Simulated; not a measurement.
Reactions of CH5MoNOS, SMILES `[CH3][Mo]([NH2])(=[O])=[S]`.

Isolated molecules relaxed with PBE0-D4/def2-TZVP; ΔE leaves out vibrations. CCSD(T)/CBS adds triple-zeta CCSD(T) − MP2 to the extrapolated MP2 energy (def2 sets, frozen cores). This one scheme is used for every species. Elements past krypton have def2 core potentials. For Mo outer-core shells are correlated without core-valence functions, which leaves a few kJ/mol of doubt a bond. One conformer a species, not always the lowest.

Question: Order these by ΔE at CCSD(T)/CBS, lowest first. (An estimate is asked.)
A. `[CH3][Mo]([NH2])(=[O])=[S]` + H₂O → `[CH3][Mo](=[O])([OH])=[S]` + NH₃
B. `[CH3][Mo]([NH2])(=[O])=[S]` + H–F → `[CH3][Mo](=[O])([F])=[S]` + NH₃
C. `[CH3][Mo]([NH2])(=[O])=[S]` + H–F → `[NH2][Mo](=[O])([F])=[S]` + CH₄
D. `[CH3][Mo]([NH2])(=[O])=[S]` + H₂O → `[NH2][Mo](=[O])([OH])=[S]` + CH₄
E. `[CH3][Mo]([NH2])(=[O])=[S]` + HCl → `[NH2][Mo](=[O])(=[S])[Cl]` + CH₄
F. `[CH3][Mo]([NH2])(=[O])=[S]` + NH₃ → `[NH2][Mo]([NH2])(=[O])=[S]` + CH₄
G. `[CH3][Mo]([NH2])(=[O])=[S]` + HCl → `[CH3][Mo](=[O])(=[S])[Cl]` + NH₃

Answer: E (-137.8 kJ/mol), C (-115.5 kJ/mol), D (-89.1 kJ/mol), F (-63.7 kJ/mol), G (-54.8 kJ/mol), B (-35.1 kJ/mol), A (-16.3 kJ/mol).

Largest T1 diagnostic: 0.025, for `[CH3][Mo](=[O])([F])=[S]`, so its coupled-cluster energy is less sure.

Wall times of runs on species here: PBE0-D4/def2-TZVP vibrational analysis (13 runs), 0.8 s to 2.9 min each. They ran on 2 to 4 threads of various AMD EPYC, Arm Neoverse and Intel Xeon processors (where recorded), plus one NVIDIA H100 GPU for one of the runs. Some shared hosts and GPUs; development build.
